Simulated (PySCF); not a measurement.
Correlation energy of No⁺ (nobelium, charge +1)

[Rn] 5f14 7s1, 2S determinant. Computed with PySCF 2.14 in cc-pVDZ-X2C, with the spin-free X2C one-electron Hamiltonian (Gaussian nucleus). Frozen: [Xe] 4f14 5d10; 23 electrons correlated.

```
  level  correlation energy (mhartree)
   CCSD                        -856.10
    (T)                         -21.70
CCSD(T)                        -877.80
```

Diagnostics: T1 = 0.0100, D1 = 0.0448, largest double amplitude 0.014.

Problem. Is a single reference adequate?

Solution. Yes, within this model without spin-orbit coupling: T1 lies below 0.03 and no double amplitude reaches 0.07.
